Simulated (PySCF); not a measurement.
Labels have come off several samples. The candidates:

A. `CC1=C(C=O)[C@@H]([SiH2]Cl)C1`
B. `InChI=1S/C5H9FN2Si/c1-3-5(6)4(2)8(9)7-3/h1-2,9H3`
C. `[SiH3]OC1=CCC/C1=C\Cl`
D. SMILES CN(C)C(=O)CO[SiH2]O[SiH3]

Spectrum 1. ¹H NMR (300 MHz, computed): δ 5.20 (s, 2H), 5.11 (s, 3H), 4.79 (s, 2H), 3.23 (s, 3H), 2.91 (s, 3H). ¹³C{¹H} NMR (computed): δ 177.2 (C), 66.6 (CH2), 36.9 (CH3), 35.2 (CH3).

Spectrum 2. ¹H NMR (300 MHz, computed): δ 10.19 (s, 1H), 5.49 (m, 1H), 5.07 (m, 1H), 2.57 (m, 1H), 2.45 (m, 1H), 2.40 (m, 1H), 2.32 (s, 3H). ¹³C{¹H} NMR (computed): δ 187.7 (CH), 171.2 (C), 146.5 (C), 33.3 (CH2), 28.9 (CH), 17.6 (CH3).

Spectrum 3. ¹H NMR (300 MHz, computed): δ 6.33 (s, 1H), 5.17 (t, 1H), 5.03 (s, 3H), 2.74 (m, 2H), 2.63 (m, 2H). ¹³C{¹H} NMR (computed): δ 160.7 (C), 151.2 (C), 122.1 (CH), 116.0 (CH), 29.6 (CH2), 29.6 (CH2).

Spectrum 4. ¹H NMR (300 MHz, computed): δ 5.16 (s, 3H), 2.43 (s, 3H), 2.42 (s, 3H). ¹³C{¹H} NMR (computed): δ 158.6 (C), 144.0 (C), 134.3 (C), 13.5 (CH3), 10.2 (CH3).

A single conformation, equivalent nuclei averaged, isolated molecule, non-relativistic. Structure optimised with GFN2-xTB; σ from GIAO-PBE0/pcSseg-1; PySCF 2.14.0 with density-fitted response routines.

Shifts are taken against calculated references (same method and geometry level): ¹H (σref 31.72), ¹³C (σref 186.93) against TMS. Splittings of carbon signals by F and P are missing where no couplings were computed. Where no couplings were computed, multiplicities follow the n + 1 count of equivalent neighbours, and m marks all less simple cases (inequivalent or close neighbours, rings, F or P nearby). Shifts are as computed. Against solution values, carbons near 30 ppm lie about +3 ppm off and those near 130 ppm about +5 ppm; carbons on Cl a further +6 ppm. Of 1309 compounds with measured shifts, 239 miss one by over three times the rms of a fit or turn the order of signals round; such compounds aren't used in these exercises. Groups on amide-type nitrogens are kept apart (slow C–N rotation). Carbons bonded to Cl come out too deshielded.

Q: Which spectrum belongs to which compound?

A: 1–D, 2–A, 3–C, 4–B.

- Spectrum 1 (D): 4 ¹³C signals; δC 177.2 is an amide carbonyl carbon; δC 66.6 is an sp3 CH2 bonded to O, α to a carbonyl.
- Spectrum 2 (A): 6 ¹³C signals; δC 187.7 is an aldehyde carbonyl carbon; δC 171.2 is a β carbon of a C=C–C=O unit.
- Spectrum 3 (C): 6 ¹³C signals; δC 160.7 is an alkene carbon bearing oxygen; δC 151.2 is a fully substituted alkene carbon.
- Spectrum 4 (B): 5 ¹³C signals; δC 158.6 is an aromatic carbon bearing fluorine; δC 13.5 is a methyl carbon on an aromatic ring.

Timing: 4 timed runs behind this (PBE0/pcSseg-1 NMR shielding; inputs of 18 to 23 atoms) needed 44 s to 2.3 min of wall time each, on one thread of Arm Neoverse N1 or Arm Neoverse V1. The hosts were shared with other jobs.
